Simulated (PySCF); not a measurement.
**Static response to an electric field**

Compound: C6H10O.
SMILES with atom numbers: `[CH2:1]1[CH2:2][C@H:3]2[CH2:4][CH2:5][C@@H:6]1[O:7]2` (hydrogens: H8, H9 on C1; H10, H11 on C2; H12 on C3; H13, H14 on C4; H15, H16 on C5; H17 on C6)

Cartesian coordinates in Å at the GFN2-xTB, normal-mode sample at 300 K level; atoms count from 1:
```
atom  x, y, z in Å
C1     1.0168   -1.1131   -0.0696
C2     1.4980    0.3617   -0.1803
C3     0.2641    1.0853    0.5439
C4    -1.0532    1.1094   -0.3188
C5    -1.3708   -0.4528   -0.4003
C6    -0.3303   -0.9824    0.6723
O7    -0.1325    0.1361    1.5152
H8     0.8494   -1.4127   -1.0801
H9     1.6718   -1.8228    0.3976
H10    2.4419    0.4981    0.3461
H11    1.6197    0.7569   -1.1915
H12    0.4129    1.9445    1.1275
H13   -1.9040    1.5881    0.2473
H14   -0.8801    1.5204   -1.3440
H15   -2.3659   -0.8874   -0.0191
H16   -1.3109   -0.9757   -1.3106
H17   -0.7144   -1.8864    1.1953
```

Level: B3LYP/def2-SVPD (PySCF), static field, nuclei fixed, core orbitals frozen in the response. The polarisability tensor in these axes (au):

```
x   75.12  0.39  0.27
y    0.39 72.49 -1.05
z    0.27 -1.05 64.08
```

**Question.** Diagonalise the tensor; give its mean and Δα, where Δα² is half the sum of the squared differences of the eigenvalues.

**Answer.** Principal values 63.94, 72.57 and 75.18 au; mean 70.56 au = 10.46 Å³ = 11.63 × 10⁻⁴⁰ C²·m²/J; Δα = 10.19 au (14 % of the mean).

**Question.** What is the dipole moment, and where does it point?

**Answer.** (0.28, -0.23, -1.53) D, 1.57 D in size, pointing from the negative to the positive side. Measured along this direction, the outermost atoms are O7 at the negative end and H8 and H11 at the positive end.

**Question.** Directions of the eigenvectors, and the extent of the frame along each?

**Answer.** Largest value along (0.99, 0.14, 0.01), where the nuclei span 4.96 Å; middle along (-0.14, 0.98, -0.13), 3.86 Å; least along (-0.03, 0.12, 0.99), 2.91 Å. The response follows the extents in order.

**Question.** What molar refraction does this α imply?

**Answer.** Lorentz–Lorenz: R = (4π/3)N_A α = 2.5225 cm³/(mol·Å³) × 10.46 Å³ = 26.4 cm³/mol, in the limit of long wavelengths.

**Question.** Refractivity n − 1 of an ideal gas of it at 350 K and 1 atm, from the electronic α?

**Answer.** N = p/kT = 2.0968 × 10¹⁹ cm⁻³, so n − 1 = 2π × N × 10.46 × 10⁻²⁴ cm³ = 1378 × 10⁻⁶ at long wavelengths, for an ideal gas.

This is a thermally displaced structure (GFN2-xTB, normal-mode sample at 300 K), isolated molecule.

These values come from a run that also computed excited states. Hardware: Arm Neoverse V1, one thread, no GPU (shared host). Cost: 30 s wall.
